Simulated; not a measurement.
Mc II, 114 electrons, occupied as [Rn] 5f14 6d10 7s2 7p(up 1, down 1) (spins set by hand, not the high-spin state).

Method: scalar-relativistic Kohn-Sham, PBE, spin-polarised, spherical densities, point nucleus; computed with a radial shooting solver on a logarithmic mesh with Libxc functionals.

Energy parts (Ry):
total: -101314.8770
kinetic: 141482.0317
electron-nucleus: -276823.8038
Hartree: 35470.6203
exchange-correlation: -1443.7252

Orbitals (lengths in bohr, moments of r in powers of bohr; r(max) is where P^2 peaks; r(90%) holds 90 % of the orbital's charge):
orbital,occ.,eigenvalue (Ry),<r^4>,r(max),<1/r>,r(90%)
1s,2,-15376.50,5.028e-08,0.004770,209.5,0.0177
2s,2,-3177.466,5.998e-06,0.03209,49.10,0.0615
2p,6,-2308.901,8.055e-06,0.03070,32.56,0.0662
3s,2,-857.1518,0.0002169,0.09381,17.17,0.150
3p,6,-627.0487,0.0003487,0.1042,12.76,0.170
3d,10,-500.9696,0.0002848,0.08666,11.41,0.162
4s,2,-248.9595,0.004046,0.2086,7.433,0.311
4p,6,-174.9020,0.007022,0.2377,5.821,0.357
4d,10,-126.9997,0.008570,0.2408,5.188,0.377
4f,14,-83.55205,0.007651,0.2024,4.817,0.368
5s,2,-67.12538,0.05732,0.4146,3.516,0.599
5p,6,-42.40246,0.1106,0.4820,2.796,0.707
5d,10,-24.77056,0.1860,0.5291,2.393,0.808
6s,2,-13.74008,0.9227,0.8116,1.623,1.20
5f,14,-8.76727,0.4021,0.5769,1.972,0.981
6p,6,-6.85782,2.407,0.9945,1.228,1.53
6d,10,-2.14575,9.601,1.253,0.8829,2.16
7s,2,-1.92824,30.19,1.786,0.6407,2.88
7p,2,-0.78030,164.6,2.554,0.4147,4.43

The highest occupied level is 7p at -10.617 eV. The density falls to 0.001 e/bohr^3 at r = 4.46 bohr. Summed over all electrons, <r^2> = 78.60 bohr^2, which gives a Langevin (diamagnetic) susceptibility term of -62.3 x 10^-6 cm^3/mol.

Time and hardware: the run behind this took 0.47 s of wall time on one thread (processor not recorded).
